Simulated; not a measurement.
Reactions of `C=[CH][ZnH]`.

Isolated molecules relaxed with PBE0-D4/def2-TZVP; ΔE leaves out vibrations. CCSD(T)/CBS is the MP2 limit (def2-TZVPP, def2-QZVPP) plus CCSD(T) − MP2 in def2-TZVPP, frozen cores. This one scheme is used for every species. DFT in def2-TZVPP. Scalar relativity is left out up to krypton. One conformer a species, not always the lowest.

```json
{"reaction": "`C=[CH][ZnH]` + CH₃NH₂ → `C[NH][ZnH]` + ethylene", "PBE-D4 (eV)": "-0.26"}
{"reaction": "`C=[CH][ZnH]` + `O=CO` → `C=COC=O` + `[ZnH2]`", "PBE-D4 (eV)": "0.60"}
{"reaction": "`C=[CH][ZnH]` + `O[SiH2]F` → `F[SiH2][O][ZnH]` + ethylene", "PBE-D4 (eV)": "-0.89"}
{"reaction": "`C=[CH][ZnH]` + silanol → `[SiH3][O][ZnH]` + ethylene", "PBE-D4 (eV)": "-0.83"}
{"reaction": "`C=[CH][ZnH]` + dimethylamine → `C[N](C)[ZnH]` + ethylene", "PBE-D4 (eV)": "-0.25"}
{"reaction": "`C=[CH][ZnH]` + `N[SiH](O)Cl` → `C=C[Si](N)(O)Cl` + `[ZnH2]`", "PBE-D4 (eV)": "-0.21"}
{"reaction": "`C=[CH][ZnH]` + H₂ → `[ZnH2]` + ethylene", "PBE-D4 (eV)": "-0.29"}
```

Give the CCSD(T)/CBS values in the same order. (An estimate is asked.)

The calculation gave: -0.31, 0.69, -1.05, -0.98, -0.28, -0.17, -0.31 eV.

Largest T1 diagnostic: 0.016, for `[ZnH2]`.

Wall-clock times of runs on species here: PBE0-D4/def2-TZVP vibrational analysis (15 runs), 0.15 s to 2.3 min each. They ran on 2 to 4 threads of various AMD EPYC, Arm Neoverse and Intel Xeon processors (where recorded). Some shared hosts; development build.
